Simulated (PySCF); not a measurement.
A side-by-side comparison of computed properties.

First species: Cu(NCMe)(SMe), C3H6CuNS (singlet state).
Structure used (PBE0-D3(BJ)/def2-SVP), in Å, numbered top down from 1:
```
atom  x, y, z in Å
Cu1    0.2684   -0.5791   -0.9089
N2     0.2706   -0.5894    0.9546
C3     0.2775   -0.6084    2.1102
C4     0.2828   -0.6322    3.5570
H5     0.7715   -1.5505    3.9134
H6    -0.7491   -0.6079    3.9371
H7     0.8280    0.2397    3.9465
S8     0.3014   -0.6476   -3.0502
C9    -0.4197    0.9678   -3.5098
H10   -1.4487    1.0891   -3.1384
H11   -0.4530    1.0216   -4.6087
H12    0.1858    1.8143   -3.1518
```

Second species: C₅H₆N₂Si.
Cartesian coordinates in Å at the PBE0-D3(BJ)/def2-SVP level; atoms count from 1:
```
atom  x, y, z in Å
N1    -2.9665    2.2366    1.2037
C2    -2.0950    1.5176    0.9398
C3    -1.0319    0.6329    0.6160
C4    -1.1343   -0.6402   -0.0307
C5     0.1410   -1.1284   -0.1386
N6     1.0253   -0.2184    0.4098
Si7    2.7904   -0.4280    0.5460
C8     0.3105    0.8542    0.8713
H9    -2.0495   -1.1189   -0.3712
H10    0.4947   -2.0625   -0.5713
H11    3.3142    0.8795    1.0198
H12    3.0939   -1.5137    1.5186
H13    3.3245   -0.7856   -0.7960
H14    0.7913    1.7058    1.3474
```

Levels: B3LYP/def2-SVPD for dipole moment, HOMO energy, LUMO energy, HOMO–LUMO gap, static isotropic polarisability and electronic spatial extent ⟨r²⟩ about the centre of nuclear charge; TDDFT B3LYP/def2-SVPD for lowest singlet excitation; TDA B3LYP/def2-SVPD for lowest triplet excitation (Tamm–Dancoff); ΔSCF B3LYP/def2-SVPD for vertical ionisation energy; PBE0-D3(BJ)/def2-SVP for rotational constant A and rotational constant C. Geometries: PBE0-D3(BJ)/def2-SVP. Each species is one conformer at its optimised geometry, gas phase, non-relativistic unless stated. Electronic properties by PySCF.

Values for the first species:

```
Dipole moment                                                     : 10.36 D
HOMO energy                                                       : -4.80 eV
LUMO energy                                                       : -1.20 eV
HOMO–LUMO gap                                                     : 3.60 eV
Lowest singlet excitation                                         : 2.85 eV
Lowest triplet excitation (Tamm–Dancoff)                          : 2.81 eV
Static isotropic polarisability                                   : 101.9 au
Vertical ionisation energy                                        : 6.97 eV
Electronic spatial extent ⟨r²⟩ about the centre of nuclear charge : 1659 bohr²
Rotational constant A                                             : 12.240 GHz
Rotational constant C                                             : 0.663 GHz
```

Q: Estimate the same properties for the second species, and the change in each.

A: 
```json
{"property": "dipole moment", "first": "10.36 D", "second": "6.42 D", "second less first": "-3.94 D"}
{"property": "HOMO energy", "first": "-4.80 eV", "second": "-6.81 eV", "second less first": "-2.01 eV"}
{"property": "LUMO energy", "first": "-1.20 eV", "second": "-0.82 eV", "second less first": "+0.38 eV"}
{"property": "HOMO–LUMO gap", "first": "3.60 eV", "second": "5.99 eV", "second less first": "+2.39 eV"}
{"property": "lowest singlet excitation", "first": "2.85 eV", "second": "5.39 eV", "second less first": "+2.54 eV"}
{"property": "lowest triplet excitation (Tamm–Dancoff)", "first": "2.81 eV", "second": "3.94 eV", "second less first": "+1.13 eV"}
{"property": "static isotropic polarisability", "first": "101.9 au", "second": "97.4 au", "second less first": "-4.5 au"}
{"property": "vertical ionisation energy", "first": "6.97 eV", "second": "8.84 eV", "second less first": "+1.87 eV"}
{"property": "electronic spatial extent ⟨r²⟩ about the centre of nuclear charge", "first": "1659 bohr²", "second": "1372 bohr²", "second less first": "-287 bohr²"}
{"property": "rotational constant A", "first": "12.240 GHz", "second": "5.536 GHz", "second less first": "-6.704 GHz"}
{"property": "rotational constant C", "first": "0.663 GHz", "second": "0.792 GHz", "second less first": "+0.129 GHz"}
```

On the first: The dipole matches unit charges of opposite sign 2.16 Å apart (1 e·Å = 4.8032 D). The vertical singlet–triplet gap S1 − T1 is 0.04 eV (TDDFT singlet less Tamm–Dancoff triplet; S1: HOMO→LUMO, weight 0.99; T1: HOMO→LUMO, weight 0.98).

On the second: In atomic units the dipole is 2.53 e·bohr (1 au = 2.5417 D). S1 lies 0.60 eV below the HOMO–LUMO gap; its leading configuration is HOMO→LUMO+1, weight 0.93.

Wall-clock times with 12 to 14 atoms in the input: PBE0-D3(BJ)/def2-SVP geometry optimisation (2 runs), 83 s to 2.1 min each; TDDFT B3LYP/def2-SVPD (2 runs), 2.8 to 4.9 min each. They ran on one thread of Arm Neoverse N1 or Arm Neoverse V1. The times give a sense of scale, and aren't a controlled comparison. The hosts were shared with other jobs, which can slow a run.
